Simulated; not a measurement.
Rf IV, configuration [Rn] 5f14 7s1 (the NIST ground configuration). All-electron calculation, Dirac Kohn-Sham, PBEsol, spin-unpolarised, spherical densities, point nucleus; speed of light set to 274.072 atomic units (2 times the physical value, a model run). Program: a radial shooting solver on a logarithmic mesh with Libxc functionals.

Spin-orbit splittings of the eigenvalues, e(l+1/2) - e(l-1/2), with zeta = 2 splitting/(2l+1) and mean radii in bohr:

| shell | occ. | splitting (eV) | zeta (eV) | <r> j=l-1/2 | <r> j=l+1/2 |
|---|---|---|---|---|---|
| 2p | 6 | 1255 | 836.3 | 0.04776 | 0.05037 |
| 3p | 6 | 292.9 | 195.3 | 0.1349 | 0.1394 |
| 3d | 10 | 76.69 | 30.68 | 0.1200 | 0.1215 |
| 4p | 6 | 80.38 | 53.59 | 0.2980 | 0.3063 |
| 4d | 10 | 19.56 | 7.825 | 0.2986 | 0.3013 |
| 4f | 14 | 6.087 | 1.739 | 0.2814 | 0.2827 |
| 5p | 6 | 21.29 | 14.19 | 0.6193 | 0.6372 |
| 5d | 10 | 4.441 | 1.776 | 0.6877 | 0.6944 |
| 5f | 14 | 0.8414 | 0.2404 | 0.8866 | 0.8926 |
| 6p | 6 | 3.359 | 2.239 | 1.471 | 1.523 |

Time and hardware: the run behind this took 0.29 s of wall time on one thread (processor not recorded).
